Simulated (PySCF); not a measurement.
C4H4BN, SMILES C#CB1C=NC1. Coordinates come from a B3LYP-D3(BJ)/def2-SVP optimisation. This is a generated structure with no PubChem entry under its InChIKey; it may be hypothetical.

The numbers are results of B3LYP-D3(BJ)/def2-SVP (PySCF), not measurements.

Harmonic wavenumbers (cm⁻¹): 120, 161, 266, 461, 496, 598, 691, 760, 786, 817, 919, 930, 1015, 1104, 1158, 1206, 1339, 1447, 1562, 2164, 3075, 3143, 3157, 3458. Rotational constants (GHz): 11.44, 2.330, 2.032; symmetry number 1.

Problem. Work out the zero-point energy and the ideal-gas rigid-rotor harmonic-oscillator thermochemistry at 298.15 K and 1 atm.

Solution. ZPE = ½ Σ hcν = ½ × 30832 cm⁻¹ = 184.41 kJ/mol. H − E(el) = 202.22 kJ/mol. Entropy in J/(mol K): translation 162.90, rotation 109.57, vibration 44.59, total 317.06. G − E(el) = 107.69 kJ/mol. Cp = 93.29 J/(mol K). Modes under 150 cm⁻¹ make the vibrational entropy uncertain.
